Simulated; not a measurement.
Species: Cn I. Configuration: [Rn] 5f14 6d9 7s2 6f1 (a chosen configuration; the ground configuration is not known).

All-electron calculation, scalar-relativistic Kohn-Sham, BP86, spin-polarised, spherical densities, point nucleus; open shells are filled with parallel spins first (spin-orbit coupling, left out, can overturn this in heavy ions). Program: a radial shooting solver on a logarithmic mesh with Libxc functionals.

Energy parts (Ry):
part                        energy
total                  -94147.3892
kinetic                127163.0049
electron-nucleus      -253315.5941
Hartree                 33382.3587
exchange-correlation    -1377.1587

Orbitals (lengths in bohr, moments of r in powers of bohr; <r^-3> diverges for s and p1/2):
orbital,occ.,eigenvalue (Ry),<r>,<r^-3>
1s up,1,-14245.94,0.009712,-
1s down,1,-14245.94,0.009712,-
2s up,1,-2901.737,0.04088,-
2s down,1,-2901.734,0.04088,-
2p up,3,-2160.232,0.04156,116500
2p down,3,-2160.230,0.04156,116500
3s up,1,-777.1136,0.1070,-
3s down,1,-777.1124,0.1070,-
3p up,3,-579.8067,0.1173,30690
3p down,3,-579.8055,0.1173,30690
3d up,5,-463.9525,0.1083,2680
3d down,5,-463.9504,0.1083,2680
4s up,1,-222.0013,0.2284,-
4s down,1,-221.9988,0.2284,-
4p up,3,-158.3787,0.2578,8908
4p down,3,-158.3766,0.2578,8908
4d up,5,-114.3049,0.2663,733.6
4d down,5,-114.3024,0.2663,733.6
4f up,7,-73.38613,0.2528,172.1
4f down,7,-73.38371,0.2528,172.1
5s up,1,-57.79504,0.4510,-
5s down,1,-57.78945,0.4510,-
5p up,3,-36.70495,0.5247,2541
5p down,3,-36.70001,0.5247,2541
5d up,5,-20.68080,0.5922,184.6
5d down,5,-20.67597,0.5922,184.6
5f up,7,-6.03867,0.7096,31.36
5f down,7,-6.03008,0.7090,31.40
6s up,1,-10.82676,0.9221,-
6s down,1,-10.80835,0.9213,-
6p up,3,-5.20471,1.164,504.0
6p down,3,-5.17059,1.162,506.3
6d up,5,-1.25204,1.676,20.86
6d down,4,-1.21201,1.682,20.79
6f up,1,-0.03810,16.52,0.0004013
7s up,1,-1.26683,2.286,-
7s down,1,-1.23775,2.300,-

The highest occupied level is 6f up at -0.518 eV. Summed over all electrons, <r^2> = 361.1 bohr^2, which gives a Langevin (diamagnetic) susceptibility term of -286 x 10^-6 cm^3/mol.

The run behind this needed 4.6 s on one thread (processor not recorded).
